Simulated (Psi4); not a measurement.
Input for Psi4:
```
memory 2 GB

molecule {
0 2
  C     1.32517045    0.17996425   -0.00948946
  C     0.06095864    0.44136230   -0.01602886
  H     2.25652235    0.69360547   -0.03009773
  H    -0.31124892    1.47566041   -0.05242127
  C    -1.04589578   -0.57280156    0.02299841
  H    -0.64250733   -1.58055333    0.05836424
  H    -1.67008190   -0.40821458    0.90058097
  H    -1.67408412   -0.47164793   -0.86130678
}

set basis 6-31g
set reference uks

energy('b3lyp')
print_variables()
```

### Question
What number of basis functions does Psi4 with B3LYP/6-31G give?

### Answer
37

### Question
Estimate the <S^2> that B3LYP/6-31G returns for this input.

### Answer
0.761

### Question
Give the dipole moment at the level B3LYP/6-31G.

### Answer
0.70 D

These values belong to the state on which the SCF converged, which isn't shown to be the lowest.

### Question
Roughly what does it cost on one core?

### Answer
around 10 core-seconds (rough).
